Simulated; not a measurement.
Reactions of `BO[SiH2]S[SiH3]`.

Program: an electronic-structure code. Geometries: PBE0-D4/def2-TZVP. ΔE: electronic, gas phase. CCSD(T)/CBS adds triple-zeta CCSD(T) − MP2 to the extrapolated MP2 energy (def2 sets, frozen cores). This one scheme is used for every species. Functionals use def2-TZVPP. B3LYP here is the variant with VWN-RPA as its local correlation; programs differ in this. Elements past krypton have def2 core potentials. For Ge, Te outer-core shells are correlated without core-valence functions, which leaves a few kJ/mol of doubt a bond. Scalar relativity is left out up to krypton. One conformer a species, not always the lowest.

```json
{"reaction": "`BO[SiH2]S[SiH3]` + `CC[TeH]` → `CC[Te][SiH3]` + `BO[SiH2]S`", "CCSD(T)/CBS(def2) (kJ/mol)": "2"}
{"reaction": "`BO[SiH2]S[SiH3]` + `[CH3][AlH][OH]` → `[CH3][AlH][O][SiH3]` + `BO[SiH2]S`", "CCSD(T)/CBS(def2) (kJ/mol)": "-44"}
{"reaction": "`BO[SiH2]S[SiH3]` + `CCBO` → `BCCBO` + `O[SiH2]S[SiH3]`", "CCSD(T)/CBS(def2) (kJ/mol)": "138"}
{"reaction": "`BO[SiH2]S[SiH3]` + `OB(O)Cl` → `OB(Cl)O[SiH3]` + `BO[SiH2]S`", "CCSD(T)/CBS(def2) (kJ/mol)": "-25"}
{"reaction": "`BO[SiH2]S[SiH3]` + `CBCC` → `BB(C)CC` + `O[SiH2]S[SiH3]`", "CCSD(T)/CBS(def2) (kJ/mol)": "148"}
{"reaction": "`BO[SiH2]S[SiH3]` + `C=C(S)Cl` → `BSC(=C)Cl` + `O[SiH2]S[SiH3]`", "CCSD(T)/CBS(def2) (kJ/mol)": "35"}
{"reaction": "`BO[SiH2]S[SiH3]` + CH₄ → `C[SiH2]S[SiH3]` + `BO`", "CCSD(T)/CBS(def2) (kJ/mol)": "94"}
{"reaction": "`BO[SiH2]S[SiH3]` + dimethyl ether → `BCOC` + `O[SiH2]S[SiH3]`", "CCSD(T)/CBS(def2) (kJ/mol)": "?"}
{"reaction": "`BO[SiH2]S[SiH3]` + `O[SiH2]F` → `BO[SiH2]F` + `O[SiH2]S[SiH3]`", "CCSD(T)/CBS(def2) (kJ/mol)": "?"}
{"reaction": "`BO[SiH2]S[SiH3]` + `[CH3][GeH2][SH]` → `[SiH3]S[SiH2]S` + `B[O][GeH2][CH3]`", "CCSD(T)/CBS(def2) (kJ/mol)": "?"}
```

Fill in the missing values. (Estimate.)

The program gave: `BO[SiH2]S[SiH3]` + dimethyl ether → `BCOC` + `O[SiH2]S[SiH3]`: +133.8 kJ/mol; `BO[SiH2]S[SiH3]` + `O[SiH2]F` → `BO[SiH2]F` + `O[SiH2]S[SiH3]`: +2.1 kJ/mol; `BO[SiH2]S[SiH3]` + `[CH3][GeH2][SH]` → `[SiH3]S[SiH2]S` + `B[O][GeH2][CH3]`: +48.8 kJ/mol.

Largest T1 diagnostic: 0.014, for `BO`.

Wall times of runs on species here (5 to 15 atoms): PBE0-D4/def2-TZVPP single point (25 runs), 0.25 to 10 s each on 2 to 4 threads; PBE0-D4/def2-TZVP relaxation (25 runs), 0.85 s to 2.4 min each on 2 to 4 threads; CCSD(T)/def2-TZVPP single point (25 runs), 0.55 s to 16 min each on 2 to 4 threads, plus one NVIDIA H100 GPU for one of the runs; PBE0-D4/def2-TZVP vibrational analysis (19 runs), 1.7 s to 5.2 min each on 2 to 4 threads. They ran on various AMD EPYC, Arm Neoverse and Intel Xeon processors (where recorded). Some hosts and some GPUs were shared, and the program was a development build.
